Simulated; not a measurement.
The numbers below are computed, except where a source is named.
Species: Cl XIV. Configuration: [He] 2s2 (the NIST ground configuration).

Level of theory: scalar-relativistic Kohn-Sham, SCAN, spin-polarised, spherical densities, finite nucleus; meta-GGA in the generalised Kohn-Sham scheme; Fermi nuclear charge, rms radius 3.3654 fm (a radial shooting solver on a logarithmic mesh with Libxc functionals).

Energy parts (eV):
part                      energy
total                  -9163.018
kinetic                 9226.316
electron-nucleus      -19073.385
Hartree                 1050.344
exchange-correlation    -366.293

Orbitals (lengths in bohr, moments of r in powers of bohr):
| orbital | occ. | eigenvalue (eV) | <r^2> |
|---|---|---|---|
| 1s | 2 | -3394.510 | 0.01090 |
| 2s | 2 | -724.7537 | 0.1742 |

The highest occupied level is 2s at -724.75 eV. The density falls to 0.001 e/bohr^3 at r = 1.08 bohr. The electron density at the nucleus is 3699 e/bohr^3 (large components only). For comparison, the ionisation energy in NIST's Atomic Spectra Database is 750.2 eV (semi-empirical). In exact Kohn-Sham theory the highest level is minus the ionisation energy, but local and semilocal functionals leave it too shallow, through self-interaction and a potential that decays too fast; potentials with the right tail come closer.

Run on one thread of a shared host, so times are rough (Arm Neoverse V2): 0.09 s of CPU time, 0.09 s wall, 19 iterations on 2189 mesh points.

Empty levels of this run are not shown, since the potential may be unsettled where no density lies.
